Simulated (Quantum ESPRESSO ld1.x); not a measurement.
Fr6+, configuration [Hg] 6p1 (the NIST ground configuration). Calculated with ld1.x of Quantum ESPRESSO 7.5: non-relativistic Kohn-Sham, LDA (Slater exchange, VWN5 correlation), spin-unpolarised, spherical densities, point nucleus; relativity is left out, which matters for an element this heavy. Some entries of the table are withheld. Estimate them.

| orbital | occ. | eigenvalue (eV) | <r^2> (bohr^2) | <1/r> (bohr^-1) |
|---|---|---|---|---|
| 1s | 2 | -89409.752 | 0.0004043 | 86.40 |
| 2s | 2 | -15352.569 | 0.006237 | (1) |
| 2p | 6 | -14827.021 | 0.004585 | 20.48 |
| 3s | 2 | -3820.928 | 0.03796 | 7.997 |
| 3p | 6 | -3566.455 | 0.03473 | 7.961 |
| 3d | 10 | -3089.680 | (2) | 7.906 |
| 4s | 2 | -960.766 | 0.1750 | 3.572 |
| 4p | 6 | -846.127 | 0.1769 | 3.493 |
| 4d | 10 | -632.899 | 0.1790 | 3.333 |
| 4f | 14 | -340.046 | 0.1785 | 3.065 |
| 5s | 2 | -242.707 | 0.7831 | 1.607 |
| 5p | 6 | -200.760 | 0.8717 | 1.513 |
| 5d | 10 | -129.135 | 1.155 | 1.299 |
| 6s | 2 | -81.207 | 3.548 | 0.7213 |
| 6p | 1 | -68.582 | 4.226 | (3) |

Answer. 
(1) 2s <1/r> (bohr^-1): 20.43
(2) 3d <r^2> (bohr^2): 0.02643
(3) 6p <1/r> (bohr^-1): 0.6586

The calculation behind this took 1.3 s on one thread (processor not recorded).
